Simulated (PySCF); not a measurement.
PySCF input (M06-L/def2-TZVPD):

```python
from pyscf import gto, scf, dft

mol = gto.M(
    atom='''
    Ga   -0.00000000   -0.00000000   -0.05281953
    H     0.00000000    0.00000000    1.63740538
    ''',
    basis='def2-tzvpd',
    charge=1,
    spin=1,
    symmetry='C2v',
    verbose=4,
)

mf = dft.UKS(mol, xc='m06l').density_fit(auxbasis='def2-universal-jkfit')
mf.grids.level = 4
mf.conv_tol = 1e-9
mf.max_cycle = 100
mf.max_memory = 1500
mf.kernel()
if not mf.converged:
    mf = mf.newton()
    mf.kernel(mf.make_rdm1())
mf.analyze()
```

Output:

```
PySCF version 2.14.0

[INPUT] verbose = 4
[INPUT] num. atoms = 2
[INPUT] num. electrons = 31
[INPUT] charge = 1
[INPUT] spin (= nelec alpha-beta = 2S) = 1
[INPUT] symmetry C2v subgroup None
[INPUT] Mole.unit = angstrom
[INPUT] Symbol           X                Y                Z      unit          X                Y                Z       unit  Magmom
[INPUT]  1 Ga     0.000000000000   0.000000000000  -0.052819530000 AA    0.000000000000   0.000000000000  -0.099814445728 Bohr   0.0
[INPUT]  2 H      0.000000000000   0.000000000000   1.637405380000 AA    0.000000000000   0.000000000000   3.094247723089 Bohr   0.0

nuclear repulsion = 9.70550927362679
point group symmetry = Coov, use subgroup C2v
symmetry origin: [ 0.00000000e+00  0.00000000e+00 -2.95269709e-09]
symmetry axis x: [1. 0. 0.]
symmetry axis y: [0. 1. 0.]
symmetry axis z: [0. 0. 1.]
num. orbitals of irrep A1 = 29
num. orbitals of irrep A2 = 6
num. orbitals of irrep B1 = 14
num. orbitals of irrep B2 = 14
number of shells = 23
number of NR pGTOs = 117
number of NR cGTOs = 63
basis = def2-tzvpd
ecp = {}

******** <class 'pyscf.df.df_jk.DFSymAdaptedUKS'> ********
method = DFSymAdaptedUKS
initial guess = minao
damping factor = 0
level_shift factor = 0
DIIS = <class 'pyscf.scf.diis.CDIIS'>
diis_start_cycle = 1
diis_space = 8
diis_damp = 0
SCF conv_tol = 1e-09
SCF conv_tol_grad = None
SCF max_cycles = 100
direct_scf = False
number electrons alpha = 16  beta = 15
XC library pyscf.dft.libxc version 7.1.2
    S. Lehtola, C. Steigemann, M. J. T. Oliveira, and M. A. L. Marques,  SoftwareX 7, 1–5 (2018)
XC functionals = m06l
    Y. Zhao and D. G. Truhlar,  J. Chem. Phys. 125, 194101 (2006)
    Y. Zhao and D. G. Truhlar,  J. Chem. Phys. 125, 194101 (2006)
    Y. Zhao and D. G. Truhlar,  Theor. Chem. Acc. 120, 215 (2008)
radial grids:
    Treutler-Ahlrichs [JCP 102, 346 (1995); DOI:10.1063/1.469408] (M4) radial grids

becke partition: Becke, JCP 88, 2547 (1988); DOI:10.1063/1.454033
pruning grids: <function nwchem_prune>
grids dens level: 4
symmetrized grids: C2v
atomic radii adjust function: <function treutler_atomic_radii_adjust>
small_rho_cutoff = 0
Freeze 0 electrons in irreps []
    31 free electrons in irreps A1 A2 B1 B2
[...]
beta  HOMO (A1) = -0.627004408876617  LUMO (A1) = -0.435274301696924
  HOMO = -0.494733470191  LUMO = -0.435274301697  gap/eV = 1.61797
Extra cycle  E= -1925.05477576463  delta_E= 2.96e-12  |g|= 2.9e-07  |ddm|= 2e-06
converged SCF energy = -1925.05477576463  <S^2> = 0.75662583  2S+1 = 2.0066149
**** SCF Summaries ****
Total Energy =                       -1925.054775764626129
Nuclear Repulsion Energy =               9.705509273626786
One-electron Energy =                -2694.453603193124309
Two-electron Energy =                  759.693318154871349
Two-electron Coulomb Energy =          834.823243812678243
DFT Exchange-Correlation Energy =      -75.129925657806865
HOMO-LUMO gap [eV] =                     1.617966386327097
Wave-function symmetry = A1
alpha occupancy for each irrep:     A1   A2   B1   B2
                                     9    1    3    3
beta  occupancy for each irrep:     A1   A2   B1   B2
                                     8    1    3    3
**** MO energy ****
alpha MO #1 (A1 #1), energy= -372.203708295472 occ= 1
alpha MO #2 (A1 #2), energy= -46.1042415666736 occ= 1
alpha MO #3 (B1 #1), energy= -40.7596784801237 occ= 1
alpha MO #4 (B2 #1), energy= -40.7596784801237 occ= 1
alpha MO #5 (A1 #3), energy= -40.7579229676097 occ= 1
alpha MO #6 (A1 #4), energy= -5.79291678514516 occ= 1
alpha MO #7 (B1 #2), energy= -4.03083683963411 occ= 1
alpha MO #8 (B2 #2), energy= -4.0308368396341 occ= 1
alpha MO #9 (A1 #5), energy= -4.02424732044961 occ= 1
alpha MO #10 (A1 #6), energy= -1.05284635265082 occ= 1
alpha MO #11 (A2 #1), energy= -1.05284632254843 occ= 1
alpha MO #12 (A1 #7), energy= -1.04970637024819 occ= 1
alpha MO #13 (B1 #3), energy= -1.04844649221317 occ= 1
alpha MO #14 (B2 #3), energy= -1.04844649221317 occ= 1
alpha MO #15 (A1 #8), energy= -0.665034267024303 occ= 1
alpha MO #16 (A1 #9), energy= -0.494733470191242 occ= 1
alpha MO #17 (B1 #4), energy= -0.32444260786167 occ= 0
alpha MO #18 (B2 #4), energy= -0.32444260786167 occ= 0
alpha MO #19 (A1 #10), energy= -0.193358278193971 occ= 0
alpha MO #20 (A1 #11), energy= -0.139863435172117 occ= 0
alpha MO #21 (B1 #5), energy= -0.0980344024701405 occ= 0
alpha MO #22 (B2 #5), energy= -0.0980344024701383 occ= 0
alpha MO #23 (A1 #12), energy= -0.0832567321699758 occ= 0
alpha MO #24 (A2 #2), energy= -0.0832545971161447 occ= 0
alpha MO #25 (A1 #13), energy= -0.0772069617027906 occ= 0
alpha MO #26 (A1 #14), energy= -0.0434729274753174 occ= 0
alpha MO #27 (B1 #6), energy= 0.0246075657331781 occ= 0
alpha MO #28 (B2 #6), energy= 0.0246075657331799 occ= 0
alpha MO #29 (B1 #7), energy= 0.0373676625327635 occ= 0
alpha MO #30 (B2 #7), energy= 0.0373676625327688 occ= 0
alpha MO #31 (A1 #15), energy= 0.0890419066464281 occ= 0
alpha MO #32 (A2 #3), energy= 0.0890431287342339 occ= 0
alpha MO #33 (A1 #16), energy= 0.0937623082707999 occ= 0
alpha MO #34 (B1 #8), energy= 0.101823175109963 occ= 0
alpha MO #35 (B2 #8), energy= 0.101823175109978 occ= 0
alpha MO #36 (A1 #17), energy= 0.142078874884545 occ= 0
alpha MO #37 (A1 #18), energy= 0.247437354636462 occ= 0
alpha MO #38 (A1 #19), energy= 0.307595297252754 occ= 0
alpha MO #39 (B1 #9), energy= 0.640814364629239 occ= 0
alpha MO #40 (B2 #9), energy= 0.640814364629255 occ= 0
alpha MO #41 (A1 #20), energy= 0.653792175843816 occ= 0
alpha MO #42 (A2 #4), energy= 0.653794749392162 occ= 0
alpha MO #43 (A2 #5), energy= 0.656511245650322 occ= 0
alpha MO #44 (A1 #21), energy= 0.656513591797485 occ= 0
alpha MO #45 (B1 #10), energy= 0.658408857023691 occ= 0
alpha MO #46 (B2 #10), energy= 0.65840885702369 occ= 0
alpha MO #47 (A1 #22), energy= 0.681197888559427 occ= 0
alpha MO #48 (B1 #11), energy= 0.709760181496019 occ= 0
alpha MO #49 (B2 #11), energy= 0.709760181496029 occ= 0
alpha MO #50 (A1 #23), energy= 0.838970979386854 occ= 0
alpha MO #51 (B1 #12), energy= 1.52388524472663 occ= 0
alpha MO #52 (B2 #12), energy= 1.52388524472663 occ= 0
alpha MO #53 (A1 #24), energy= 1.90848020944659 occ= 0
alpha MO #54 (A2 #6), energy= 2.05831909507496 occ= 0
alpha MO #55 (A1 #25), energy= 2.05832547405915 occ= 0
alpha MO #56 (A1 #26), energy= 2.06897787334264 occ= 0
alpha MO #57 (B1 #13), energy= 2.08954373327204 occ= 0
alpha MO #58 (B2 #13), energy= 2.08954373327207 occ= 0
alpha MO #59 (A1 #27), energy= 2.614612849816 occ= 0
alpha MO #60 (B1 #14), energy= 2.86232483915854 occ= 0
alpha MO #61 (B2 #14), energy= 2.86232483915855 occ= 0
alpha MO #62 (A1 #28), energy= 3.2631695681248 occ= 0
alpha MO #63 (A1 #29), energy= 4.13563256735102 occ= 0
beta  MO #1 (A1 #1), energy= -372.202742488588 occ= 1
beta  MO #2 (A1 #2), energy= -46.1039255301614 occ= 1
beta  MO #3 (B1 #1), energy= -40.759291952795 occ= 1
beta  MO #4 (B2 #1), energy= -40.7592919527949 occ= 1
beta  MO #5 (A1 #3), energy= -40.7563281433233 occ= 1
beta  MO #6 (A1 #4), energy= -5.79153365095776 occ= 1
beta  MO #7 (B1 #2), energy= -4.02930976209077 occ= 1
beta  MO #8 (B2 #2), energy= -4.02930976209076 occ= 1
beta  MO #9 (A1 #5), energy= -4.02214810357817 occ= 1
beta  MO #10 (A1 #6), energy= -1.05062199224322 occ= 1
beta  MO #11 (A2 #1), energy= -1.05062198431548 occ= 1
beta  MO #12 (B1 #3), energy= -1.04523542963338 occ= 1
beta  MO #13 (B2 #3), energy= -1.04523542963338 occ= 1
beta  MO #14 (A1 #7), energy= -1.0449123641687 occ= 1
beta  MO #15 (A1 #8), energy= -0.627004408876617 occ= 1
beta  MO #16 (A1 #9), energy= -0.435274301696924 occ= 0
beta  MO #17 (B1 #4), energy= -0.317597515766306 occ= 0
beta  MO #18 (B2 #4), energy= -0.317597515766307 occ= 0
beta  MO #19 (A1 #10), energy= -0.16144865987097 occ= 0
beta  MO #20 (A1 #11), energy= -0.110556104283513 occ= 0
beta  MO #21 (B1 #5), energy= -0.0682803719666927 occ= 0
beta  MO #22 (B2 #5), energy= -0.068280371966694 occ= 0
beta  MO #23 (A1 #12), energy= -0.0627040853094849 occ= 0
beta  MO #24 (A2 #2), energy= -0.062702003057479 occ= 0
beta  MO #25 (A1 #13), energy= -0.0179136185721935 occ= 0
beta  MO #26 (A1 #14), energy= 0.0298728433456583 occ= 0
beta  MO #27 (B1 #6), energy= 0.0320841273856605 occ= 0
beta  MO #28 (B2 #6), energy= 0.0320841273856654 occ= 0
beta  MO #29 (B1 #7), energy= 0.0786787158851854 occ= 0
beta  MO #30 (B2 #7), energy= 0.078678715885188 occ= 0
beta  MO #31 (A1 #15), energy= 0.102812154512005 occ= 0
beta  MO #32 (A2 #3), energy= 0.102815462848294 occ= 0
beta  MO #33 (A1 #16), energy= 0.109055265750718 occ= 0
beta  MO #34 (B1 #8), energy= 0.122699850198758 occ= 0
beta  MO #35 (B2 #8), energy= 0.122699850198772 occ= 0
beta  MO #36 (A1 #17), energy= 0.155678654851316 occ= 0
beta  MO #37 (A1 #18), energy= 0.277496799227349 occ= 0
beta  MO #38 (A1 #19), energy= 0.361159894343719 occ= 0
beta  MO #39 (A1 #20), energy= 0.64691730405711 occ= 0
```
